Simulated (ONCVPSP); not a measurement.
**LDA (Perdew-Wang 92) ONCV dataset for Am (Z = 95), scalar-relativistic all-electron reference.**

Input for ONCVPSP 4.0.1:

```
# ATOM AND REFERENCE CONFIGURATION
# atsym  z   nc   nv     iexc    psfile
  Am 95.00   13    4  -001012      upf
#
#   n    l    f
    1    0    2.00
    2    0    2.00
    2    1    6.00
    3    0    2.00
    3    1    6.00
    3    2   10.00
    4    0    2.00
    4    1    6.00
    4    2   10.00
    4    3   14.00
    5    0    2.00
    5    1    6.00
    5    2   10.00
    5    3    7.00
    6    0    2.00
    6    1    6.00
    7    0    2.00
#
# PSEUDOPOTENTIAL AND OPTIMIZATION
# lmax
    3
#
#   l,   rc,      ep,       ncon, nbas, qcut
    0    2.30    0.00    3    6    5.90
    1    2.45    0.00    4    9    6.80
    2    2.15    0.03    4    8    3.90
    3    1.65    0.00    4    8    8.40
#
# LOCAL POTENTIAL
# lloc, lpopt,  rc(5),   dvloc0
    4    5    1.15   -1.00
#
# VANDERBILT-KLEINMAN-BYLANDER PROJECTORs
# l, nproj, debl
    0    2    2.30
    1    3    3.90
    2    1    0.40
    3    1    0.90
#
# MODEL CORE CHARGE
# icmod, fcfact, rcfact
    3    4.00    1.15
#
# LOG DERIVATIVE ANALYSIS
# epsh1, epsh2, depsh
   -3.00    5.00    0.02
#
# OUTPUT GRID
# rlmax, drl
    6.00    0.01
#
# TEST CONFIGURATIONS
# ncnf
    4
# nvcnf
#   n    l    f
    4
    5    3    7.00
    6    0    2.00
    6    1    6.00
    7    0    1.00
#
    4
    5    3    7.00
    6    0    2.00
    6    1    6.00
    7    0    0.00
#
    4
    5    3    6.00
    6    0    2.00
    6    1    6.00
    7    0    0.00
#
    5
    5    3    7.00
    6    0    2.00
    6    1    6.00
    7    0    1.00
    6    2    1.00
#
```

Command:

```bash
oncvpsp.x < Am.dat > Am.out
```

Resulting log (shortened: citation, most of the input echo, consistency checks and plot data are left out):

```
ONCVPSP  (Optimized Norm-Conservinng Vanderbilt PSeudopotential)
scalar-relativistic version 4.0.1

#   n    l    f        energy (Ha)
    1    0    2.00    -4.6145761E+03
    2    0    2.00    -8.7353006E+02
    2    1    6.00    -7.1675343E+02
    3    0    2.00    -2.2277950E+02
    3    1    6.00    -1.7963890E+02
    3    2   10.00    -1.4420189E+02
    4    0    2.00    -5.7766099E+01
    4    1    6.00    -4.3702860E+01
    4    2   10.00    -3.0248011E+01
    4    3   14.00    -1.6208347E+01
    5    0    2.00    -1.2985433E+01
    5    1    6.00    -8.5531919E+00
    5    2   10.00    -4.0863057E+00
    5    3    7.00    -9.8707839E-02
    6    0    2.00    -1.8769460E+00
    6    1    6.00    -8.4631552E-01
    7    0    2.00    -1.4947894E-01

Reference configufation results
  iterations    32
  all-electron total energy (Ha)   -3.03754865D+04

Begin loop to  construct optimized pseudo wave functions
and semi-local pseudopoentials for all angular momenta

Calculating optimized projector #   1

 for l=   0

    Fraction of norm inside rc  0.966252
    Optimizing pswf for qcut=   5.91 a_B^-1,  ecut=  17.44 Ha
    Residual kinetic energy error=  7.45D-07 Ha

    Energy error per electron        Cutoff
         Ha          eV             Ha
         0.01000     0.27211        8.63
         0.00100     0.02721       11.55
         0.00010     0.00272       13.74
         0.00001     0.00027       15.60

Calculating optimized projector #   2

 for l=   0

    Fraction of norm inside rc  0.075369
    Optimizing pswf for qcut=   5.91 a_B^-1,  ecut=  17.44 Ha
    Residual kinetic energy error=  2.70D-07 Ha

    Energy error per electron        Cutoff
         Ha          eV             Ha
         0.01000     0.27211        6.35
         0.00100     0.02721       10.26
         0.00010     0.00272       12.87
         0.00001     0.00027       14.86

   Wellstate for l =  1  n =  9
     eigenvalue =   3.0537
     asymptotic potential =   3.5537
     half-point radius =  4.2891

   Wellstate for l =  1  n = 11
     eigenvalue =   6.9537
     asymptotic potential =   7.4537
     half-point radius =  4.3365

Calculating optimized projector #   1

 for l=   1

    Fraction of norm inside rc  0.880458
    Optimizing pswf for qcut=   6.81 a_B^-1,  ecut=  23.17 Ha
    Residual kinetic energy error=  5.53D-09 Ha

    Energy error per electron        Cutoff
         Ha          eV             Ha
         0.01000     0.27211        7.61
         0.00100     0.02721       12.28
         0.00010     0.00272       15.37
         0.00001     0.00027       17.69

Calculating optimized projector #   2

 for l=   1

    Fraction of norm inside rc  0.159174
    Optimizing pswf for qcut=   6.81 a_B^-1,  ecut=  23.17 Ha
    Residual kinetic energy error=  1.97D-07 Ha

    Energy error per electron        Cutoff
         Ha          eV             Ha
         0.01000     0.27211       11.30
         0.00100     0.02721       15.84
         0.00010     0.00272       18.50
         0.00001     0.00027       20.46

Calculating optimized projector #   3

 for l=   1

    Fraction of norm inside rc  0.096946
    Optimizing pswf for qcut=   6.81 a_B^-1,  ecut=  23.17 Ha
    Residual kinetic energy error=  4.85D-05 Ha

    Energy error per electron        Cutoff
         Ha          eV             Ha
         0.01000     0.27211       14.73
         0.00100     0.02721       18.72
         0.00010     0.00272       22.53
         0.00001     0.00027       36.94

WARNING wellstate: moderately localized bound state found for n= 6 l=  2
WARNING scattering state with energy  0.05000000
WARNING will be used for the first projector

   Wellstate for l =  2  n =  6
     eigenvalue =   0.0500
     asymptotic potential =   0.5500
     half-point radius =  3.7225

Calculating optimized projector #   1

 for l=   2

    Fraction of norm inside rc  0.371990
    Optimizing pswf for qcut=   3.89 a_B^-1,  ecut=   7.58 Ha
    Residual kinetic energy error=  1.80D-04 Ha

    Energy error per electron        Cutoff
         Ha          eV             Ha
         0.01000     0.27211        3.93
         0.00100     0.02721        5.43
         0.00010     0.00272       15.21
         0.00001     0.00027       46.11

Calculating optimized projector #   1

 for l=   3

    Fraction of norm inside rc  0.748790
    Optimizing pswf for qcut=   8.41 a_B^-1,  ecut=  35.34 Ha
    Residual kinetic energy error=  8.94D-04 Ha

    Energy error per electron        Cutoff
         Ha          eV             Ha
         0.01000     0.27211       29.91
         0.00100     0.02721       35.37
         0.00010     0.00272       92.03
         0.00001     0.00027      120.52

Construct Vanderbilt / Kleinmman-Bylander projectors

B matrix Hermiticity error, ll=   0
   1   2    1.7469E-04

  Orthonormal projector coefficients  1.4719E+01  1.1981E+00

B matrix Hermiticity error, ll=   1
   1   2    3.9061E-04
   1   3    6.5469E-04
   2   3   -2.7286E-04

  Orthonormal projector coefficients  1.6462E+01  3.1047E+00  4.1107E-01

Model core correction analysis
  based on d2Exc/dn_idn_j

d2excae - all-electron derivatives

   -1.375684D-02   -1.421558D-02   -1.135110D-02   -2.691429D-03
   -1.421546D-02   -1.959870D-02   -1.594083D-02   -1.510285D-03
   -1.135095D-02   -1.594079D-02   -1.764308D-02   -3.720475D-03
   -2.690853D-03   -1.510248D-03   -3.720022D-03   -2.225222D-02

d2excps - pseudofunction derivatives with no core correction

   -2.612480D-02   -2.418442D-02   -1.663662D-02   -3.413943D-03
   -2.418448D-02   -2.549074D-02   -1.852962D-02   -2.032906D-03
   -1.663666D-02   -1.852967D-02   -1.921193D-02   -3.917610D-03
   -3.413409D-03   -2.032925D-03   -3.917159D-03   -2.230112D-02

rms 2nd derivative error    5.361047E-03

rmatch, rhocmatch    1.0561   10.4441

Teter function model core charge with specified parameters

d2excps - pseudofunction derivatives with core correction

   -2.092870D-02   -1.982214D-02   -1.493568D-02   -3.054456D-03
   -1.982212D-02   -2.086482D-02   -1.698209D-02   -1.644609D-03
   -1.493559D-02   -1.698203D-02   -1.850855D-02   -3.803097D-03
   -3.053891D-03   -1.644572D-03   -3.802646D-03   -2.226671D-02

rms 2nd derivative error    3.008703E-03

Pseudoatom total energy  -83.145585

Diagnostic tests using Vanderbilt-Kleinman-Bylander pseudopotentials
  1 or more projectors used as specified by nproj input data

   l    rcore       rmatch      e in        delta e   norm test  slope test

   0   2.3123870   2.3825961  -1.8769460   0.0000002   1.0001716   1.0001619
   0   2.3123870   2.3825961  -0.1494789   0.0000027   1.0000355   1.0000139

   1   2.4549369   2.5294741  -0.8463155  -0.0000008   1.0000855   1.0000888
   1   2.4549369   2.5294741   3.0536845   0.0000133   1.0001846   1.0001846
   1   2.4549369   2.5294741   6.9536845   0.0002281   1.0003048   1.0003048

   2   2.1522105   2.2175563   0.0500000   0.0000039   1.0000006   1.0000006

   3   1.6541451   1.7043685  -0.0987078   0.0000017   1.0000032   0.9999944

 Testing for bound ghosts
   n   l    E NL Schr. Eq   E Basis Diag.   E Cutoff

       0                       -7.931448     24.18  WARNING - GHOST(-)
   1   0       -1.876946       -1.876767     24.18
   2   0       -0.149476       -0.129280     24.18

   2   1       -0.846316       -0.846313     83.18

       2                       -0.139221     55.43  WARNING - GHOST(-)
   3   2       -0.048652       -0.027667     55.43

   4   3       -0.098706       -0.096160    108.31

 Testing for highly-localized positive-energy ghosts
       l    <radius>/rc     E Basis Diag.   E Cutoff

       1        0.184243        3.945521     83.18  WARNING - GHOST(+)

Test configuration 0

   n   l     f        eae           eps        diff
   1   0  2.0000-4614.57610807
   2   0  2.0000 -873.53005961
   2   1  6.0000 -716.75343041
   3   0  2.0000 -222.77950156
   3   1  6.0000 -179.63889725
   3   2 10.0000 -144.20188972
   4   0  2.0000  -57.76609930
   4   1  6.0000  -43.70285977
   4   2 10.0000  -30.24801059
   4   3 14.0000  -16.20834745
   5   0  2.0000  -12.98543317
   5   1  6.0000   -8.55319186
   5   2 10.0000   -4.08630574
   5   3  7.0000   -0.09870784   -0.09870617    1.67D-06
   6   0  2.0000   -1.87694600   -1.87694583    1.78D-07
   6   1  6.0000   -0.84631552   -0.84631630   -7.78D-07
   7   0  2.0000   -0.14947894   -0.14947626    2.69D-06

    Total energies and differences
      AE_ref= -3.03754865D+04  AE_tst= -3.03754865D+04  dif=  0.00D+00
      PS_ref= -8.31455849D+01  PS_tst= -8.31455849D+01  dif= -4.26D-14
      PSP excitation error=  4.26D-14

Test configuration 1

   n   l     f        eae           eps        diff
   1   0  2.0000-4614.80977242
   2   0  2.0000 -873.76267357
   2   1  6.0000 -716.98608010
   3   0  2.0000 -223.01115262
   3   1  6.0000 -179.87054601
   3   2 10.0000 -144.43357493
   4   0  2.0000  -57.99791792
   4   1  6.0000  -43.93470695
   4   2 10.0000  -30.47985302
   4   3 14.0000  -16.44008368
   5   0  2.0000  -13.21737774
   5   1  6.0000   -8.78536294
   5   2 10.0000   -4.31897567
   5   3  7.0000   -0.33204705   -0.33228672   -2.40D-04
   6   0  2.0000   -2.11250886   -2.11228630    2.23D-04
   6   1  6.0000   -1.08163886   -1.08144927    1.90D-04
   7   0  1.0000   -0.34291945   -0.34288433    3.51D-05

    Total energies and differences
      AE_ref= -3.03754865D+04  AE_tst= -3.03752424D+04  dif=  2.44D-01
      PS_ref= -8.31455849D+01  PS_tst= -8.29013629D+01  dif=  2.44D-01
      PSP excitation error= -1.68D-04

Test configuration 2

   n   l     f        eae           eps        diff
   1   0  2.0000-4615.07847315
   2   0  2.0000 -874.02980899
   2   1  6.0000 -717.25325919
   3   0  2.0000 -223.27690081
   3   1  6.0000 -180.13628831
   3   2 10.0000 -144.69937010
   4   0  2.0000  -58.26387050
   4   1  6.0000  -44.20069206
   4   2 10.0000  -30.74582642
   4   3 14.0000  -16.70590695
   5   0  2.0000  -13.48338045
   5   1  6.0000   -9.05163493
   5   2 10.0000   -4.58584808
   5   3  7.0000   -0.59885266   -0.59952162   -6.69D-04
   6   0  2.0000   -2.38254119   -2.38215994    3.81D-04
   6   1  6.0000   -1.34986667   -1.34943234    4.34D-04

    Total energies and differences
      AE_ref= -3.03754865D+04  AE_tst= -3.03747965D+04  dif=  6.90D-01
      PS_ref= -8.31455849D+01  PS_tst= -8.24552300D+01  dif=  6.90D-01
      PSP excitation error= -4.28D-04

Test configuration 3

psatom: WARNING lschvkbb convergence error n,l,iter=   4   3   3
ea(ii),et,emin,emax -9.870617E-02 -1.085768E-01 -1.085768E-01 -1.085768E-01
run_config: WARNING for fully non-local PS atom, stg. 1
 WARNING no output for configuration 4

Test configuration 4

   n   l     f        eae           eps        diff
   1   0  2.0000-4614.56297664
   2   0  2.0000 -873.51572566
   2   1  6.0000 -716.73908732
   3   0  2.0000 -222.76573917
   3   1  6.0000 -179.62513938
   3   2 10.0000 -144.18799018
   4   0  2.0000  -57.75230132
   4   1  6.0000  -43.68903047
   4   2 10.0000  -30.23414000
   4   3 14.0000  -16.19454228
   5   0  2.0000  -12.97117066
   5   1  6.0000   -8.53867229
   5   2 10.0000   -4.07117382
   5   3  7.0000   -0.08281579   -0.07894646    3.87D-03
   6   0  2.0000   -1.85928768   -1.85608996    3.20D-03
   6   1  6.0000   -0.82989885   -0.82767135    2.23D-03
   7   0  1.0000   -0.14493647   -0.14485780    7.87D-05
   6   2  1.0000   -0.04297369   -0.04133793    1.64D-03

    Total energies and differences
      AE_ref= -3.03754865D+04  AE_tst= -3.03753856D+04  dif=  1.01D-01
      PS_ref= -8.31455849D+01  PS_tst= -8.30432816D+01  dif=  1.02D-01
      PSP excitation error= -1.40D-03
```

Note: ghosts flagged at negative energy: s at -215.8 eV, d at -3.8 eV; GHOST(+) flagged for p at 107.4 eV. A true bound ghost makes a file unfit for plane-wave use.

The run took about 8.7 s on one core of a shared server CPU.
